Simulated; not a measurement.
Reaction (formal exchange of groups at the As–S bond): `[SiH3]S[AsH][SiH3]` + `CNCO` → `O[AsH][SiH3]` + `CNCS[SiH3]`

Computed with an electronic-structure code on PBE0-D4/def2-TZVP structures; ΔE is electronic, products minus reactants. CBS: MP2 limit from def2 TZ/QZ plus the TZ coupled-cluster correction, frozen cores. DFT in def2-TZVPP. B3LYP here is the variant with VWN-RPA as its local correlation; programs differ in this. For As outer-core shells are correlated without core-valence functions, which leaves a few kJ/mol of doubt a bond. Scalar relativity is left out up to krypton. One conformer a species, not always the lowest.

`[SiH3]S[AsH][SiH3]`:

```xyz
11

Si    2.204    1.212    0.258
S     0.353    0.638    1.151
As    0.058   -1.224   -0.097
Si   -2.210   -0.724   -0.558
H     2.049    1.418   -1.205
H     2.593    2.488    0.909
H     3.250    0.183    0.488
H    -0.287   -2.132    1.078
H    -2.932   -0.308    0.670
H    -2.220    0.379   -1.551
H    -2.858   -1.929   -1.143
```

`CNCO`:

Z-matrix (Å, degrees):
```
C
N 1 1.447
H 1 1.091 2 109.6
H 1 1.102 2 114.3 3 -121.4
H 1 1.093 2 109.5 3 117.8
C 2 1.439 1 113.8 3 178.7
H 2 1.013 1 110.6 3 55.3
O 6 1.399 2 110.6 1 171.4
H 6 1.101 2 114.1 1 -70.0
H 6 1.101 2 107.1 1 49.0
H 8 0.963 6 106.4 2 -48.6
```

`O[AsH][SiH3]`:

```xyz
8

O    -0.750   -0.994    1.488
As   -0.572   -1.145   -0.310
Si    0.375    1.013   -0.595
H    -1.551   -1.460    1.742
H     0.813   -1.797   -0.299
H     0.983    1.064   -1.953
H     1.409    1.293    0.433
H    -0.707    2.026   -0.507
```

`CNCS[SiH3]`:

Cartesian coordinates in Å:
```
C -0.698 -1.825 1.362
N 0.396 -0.878 1.399
C 0.612 -0.142 0.212
S -0.827 0.981 -0.247
Si 0.063 1.999 -1.877
H -0.515 -2.553 0.568
H -1.678 -1.364 1.178
H -0.739 -2.366 2.308
H 0.330 -0.267 2.202
H 1.491 0.495 0.320
H 0.761 -0.826 -0.626
H 0.396 1.067 -2.989
H 1.324 2.672 -1.461
H -0.916 3.008 -2.348
```

| level | ΔE (kcal/mol) | difference from CCSD(T)/CBS |
| --- | --- | --- |
| PBE-D4 | 8.7 | -1.2 |
| B3LYP-D4 | 8.9 | -1.0 |
| ωB97X-V | 9.1 | -0.8 |
| ωB97M-V | 9.6 | -0.3 |
| B2PLYP | 8.8 | -1.1 |
| PBE | 8.5 | -1.4 |
| r2SCAN | 8.6 | -1.3 |
| PBE0 | 10.4 | 0.5 |
| HF/def2-TZVPP | 11.7 | 1.8 |
| MP2/def2-TZVPP | 9.9 | 0.0 |
| CCSD/def2-TZVPP | 10.2 | 0.3 |
| CCSD(T)/def2-TZVPP | 9.8 | -0.1 |
| HF/def2-QZVPP | 11.3 | 1.4 |
| SCS-MP2/def2-QZVPP | 9.3 | -0.6 |
| HF/CBS(def2) | 11.2 | 1.3 |
| MP2/CBS(def2) | 10.0 | 0.1 |
| CCSD(T)/CBS | 9.9 | 0 |

Largest T1 diagnostic among the species: 0.012.

In def2-TZVPP, CCSD(T) changes the Hartree–Fock value by −1.9 kcal/mol (the triples alone add −0.4 kcal/mol) and MP2 changes it by −1.8 kcal/mol. From PBE to PBE0 (25 % exact exchange), in def2-TZVPP and without D4, ΔE moves by +1.9 kcal/mol.

CCSD(T)/CBS has its own doubt, a few kJ/mol and more with outer-core shells, so smaller differences from it don't rank the levels.

Wall-clock times of runs on species here (8 to 14 atoms): PBE-D4/def2-TZVPP single point (4 runs), 2.4 to 4 s each on 2 to 4 threads; B3LYP-D4/def2-TZVPP single point (4 runs), 4.8 to 9 s each on 2 to 4 threads; B97M-V/def2-TZVPP single point (2 runs), 11 s each on 2 threads; wB97M-V/def2-TZVPP single point (4 runs), 9.5 to 20 s each on 2 to 4 threads; PBE0-D4/def2-TZVP relaxation (4 runs), 25 s to 1.7 min each on 2 to 4 threads; CCSD(T)/def2-TZVPP single point (4 runs), 77 s to 7.1 min each on 2 to 4 threads. They ran on Arm Neoverse V1 or Intel Xeon Platinum 8488C. The hosts were shared with other jobs. The program was a development build.
